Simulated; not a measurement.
The lawrencium ion Lr42+, configuration [Kr] 4d10 4f14 5s1.

Method: Dirac Kohn-Sham, PBE, spin-unpolarised, spherical densities, finite nucleus; Fermi nuclear charge, rms radius 5.95 fm (estimated from 0.836 A^(1/3) + 0.57 fm); computed with a radial shooting solver on a logarithmic mesh with Libxc functionals.

Energy parts (hartree):
part                       energy
total                 -36782.1031
kinetic                48636.7835
electron-nucleus      -94620.5871
Hartree                 9733.3708
exchange-correlation    -531.6703

Orbitals (lengths in bohr, moments of r in powers of bohr; <r^-3> diverges for s and p1/2; r(max) is where P^2 peaks):
| orbital | occ. | eigenvalue (hartree) | r(max) | <r^-3> | small-component weight |
|---|---|---|---|---|---|
| 1s1/2 | 2 | -5689.663 | 0.006496 | - | 1.67e-01 |
| 2s1/2 | 2 | -1157.065 | 0.04044 | - | 4.03e-02 |
| 2p1/2 | 2 | -1124.313 | 0.02770 | - | 4.07e-02 |
| 2p3/2 | 4 | -873.0283 | 0.03818 | 53780 | 3.25e-02 |
| 3s1/2 | 2 | -342.6383 | 0.1150 | - | 1.41e-02 |
| 3p1/2 | 2 | -327.1941 | 0.1054 | - | 1.41e-02 |
| 3p3/2 | 4 | -267.3155 | 0.1259 | 14120 | 1.17e-02 |
| 3d3/2 | 4 | -243.1513 | 0.09581 | 2545 | 1.16e-02 |
| 3d5/2 | 6 | -231.8887 | 0.1010 | 1816 | 1.11e-02 |
| 4s1/2 | 2 | -130.8395 | 0.2533 | - | 5.47e-03 |
| 4p1/2 | 2 | -123.5261 | 0.2479 | - | 5.38e-03 |
| 4p3/2 | 4 | -106.5365 | 0.2851 | 4119 | 4.49e-03 |
| 4d3/2 | 4 | -95.05693 | 0.2707 | 721.4 | 4.29e-03 |
| 4d5/2 | 6 | -92.02572 | 0.2806 | 500.8 | 4.09e-03 |
| 4f5/2 | 6 | -77.04425 | 0.2306 | 134.7 | 3.76e-03 |
| 4f7/2 | 8 | -76.15529 | 0.2347 | 124.3 | 3.68e-03 |
| 5s1/2 | 1 | -66.26781 | 0.4899 | - | 2.39e-03 |

The highest occupied level is 5s1/2 at -1803.2 eV. Summed over all electrons, <r^2> = 3.535 bohr^2, which gives a Langevin (diamagnetic) susceptibility term of -2.8 x 10^-6 cm^3/mol. The density falls to 0.001 e/bohr^3 at r = 1.04 bohr.

Time and hardware: the calculation behind this took 0.13 s of wall time on one thread (processor not recorded).
